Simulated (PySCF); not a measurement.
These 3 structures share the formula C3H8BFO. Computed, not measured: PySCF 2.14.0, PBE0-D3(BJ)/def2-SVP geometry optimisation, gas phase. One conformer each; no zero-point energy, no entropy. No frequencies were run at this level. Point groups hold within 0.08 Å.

Task: Order them by energy at this level, lowest first, and give relative energies in kcal/mol.
A. `[BH2:1][O:2][C@H:3]([CH3:4])[CH2:5][F:6]` with H–B1–O2–C3 0° and 180°, B1–O2–C3–C4 -115°, O2–C3–C5–F6 -179°
B. `[CH3:1][CH2:2][B:3]([F:4])[O:5][CH3:6]` with C1–C2–B3–F4 -179°, C2–B3–O5–C6 180°
C. `[BH2:1][O:2][C:3]([CH3:4])([CH3:5])[F:6]` with H–B1–O2–C3 0° and 180°, B1–O2–C3–C4 -65°

Result: B (0.0), C (49.7), A (60.8).

As drawn, the lowest has a B–F bond, which the highest lacks.

```json
{"SMILES": "CCB(F)OC", "E (Eh)": "-318.58082", "E rel (kcal/mol)": "0.0", "dipole (D)": "0.98", "point group": "near Cs", "A, B, C (MHz)": "5385, 2426, 1726"}
{"SMILES": "BOC(C)(C)F", "E (Eh)": "-318.50155", "E rel (kcal/mol)": "49.7", "dipole (D)": "2.29", "point group": "Cs", "A, B, C (MHz)": "4736, 2948, 2884"}
{"SMILES": "BO[C@H](C)CF", "E (Eh)": "-318.48392", "E rel (kcal/mol)": "60.8", "dipole (D)": "0.35", "point group": "C1", "A, B, C (MHz)": "6449, 2210, 1816"}
```

Task: How do the relative energies change in single points at CAM-B3LYP/def2-SVPD (no added dispersion term) on the same geometries?

Result: 
```json
{"SMILES": "CCB(F)OC", "PBE0-D3(BJ)/def2-SVP (kcal/mol)": "0.0", "CAM-B3LYP/def2-SVPD (kcal/mol)": "0.0", "shift": "0.0"}
{"SMILES": "BOC(C)(C)F", "PBE0-D3(BJ)/def2-SVP (kcal/mol)": "49.7", "CAM-B3LYP/def2-SVPD (kcal/mol)": "48.9", "shift": "-0.8"}
{"SMILES": "BO[C@H](C)CF", "PBE0-D3(BJ)/def2-SVP (kcal/mol)": "60.8", "CAM-B3LYP/def2-SVPD (kcal/mol)": "58.5", "shift": "-2.3"}
```

Each column counts from its own lowest isomer. The order is unchanged; the largest shift is 2.3 kcal/mol.

Wall times with 14 atoms in the input: TDDFT CAM-B3LYP/def2-SVPD (3 runs), 64 to 81 s each; PBE0-D3(BJ)/def2-SVP geometry optimisation (3 runs), 1.8 to 2.2 min each. They ran on one thread (processor not recorded). This isn't a like-for-like benchmark.
